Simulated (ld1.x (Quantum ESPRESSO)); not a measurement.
**Plane-wave convergence, ultrasoft potential for chlorine (Cl)**

```
Element                 : Cl
Generator               : ld1.x (Quantum ESPRESSO) 7.5
Type                    : ultrasoft
Functional              : PBE
Relativity              : scalar-relativistic
Frozen core             : [He]
Valence charge          : 15
Reference configuration : 2s2 2p6 3s2 3p5
Partial waves           : 2s (bound): rcut 0.60, rcutus 0.65 bohr; 3s (bound): rcut 0.60, rcutus 0.65 bohr; 2p (bound): rcut 0.70, rcutus 0.80 bohr; 3p (bound): rcut 0.70, rcutus 0.80 bohr
Local potential         : all-electron potential smoothed inside 0.80 bohr (lloc = -2)
Core correction         : Bessel-smoothed model core, default radius (core density twice the valence density)
Augmentation charge     : PSQ, inside the norm-conserving radii
```

The pseudo-atom Hamiltonian at the reference potential is diagonalised in spherical Bessel functions j_l(qr) that vanish at 20 bohr, with q² up to the cutoff. All-electron valence levels (Ry): 2s -18.5729, 3s -1.5208, 2p -14.0845, 3p -0.6317.

Question: How do the lowest levels (Ry) of each channel move with the cutoff, and are there ghosts?

Answer:

```
cutoff (Ry)      s #1     s #2     s #3      p #1     p #2    d #1    d #2    f #1    f #2  Σ f·Δε (mRy)
          8   -9.4559  -0.3633   0.0231   -2.7553   0.0124  0.0748  0.1672  0.1192  0.2553       91773.2
         18  -14.2793  -0.8360   0.0023   -7.9473  -0.0744  0.0747  0.1658  0.1192  0.2553       49594.6
         35  -17.1363  -1.2163  -0.0125  -12.3129  -0.2365  0.0746  0.1651  0.1192  0.2553       16116.2
         55  -18.1943  -1.3933  -0.0195  -13.5876  -0.3226  0.0746  0.1650  0.1192  0.2553        5567.5
         90  -18.5301  -1.4796  -0.0230  -14.0328  -0.3879  0.0746  0.1650  0.1192  0.2553        1725.8
        140  -18.5734  -1.5147  -0.0245  -14.0843  -0.4797  0.0746  0.1650  0.1192  0.2553         801.0
        230  -18.5745  -1.5237  -0.0249  -14.0860  -0.6300  0.0746  0.1650  0.1192  0.2553          19.0
        400  -18.5749  -1.5238  -0.0249  -14.0862  -0.6333  0.0746  0.1650  0.1192  0.2553           0.0
```

Result: no extra level below or beside the all-electron valence levels (s, p, d, f tested); 10 mRy is reached at 300 Ry and 1 mRy at over 300 Ry.

Test run stopped at test 1 of 7 (negative rho).

Time and hardware: the run behind this took 1.1 s on one thread (processor not recorded).
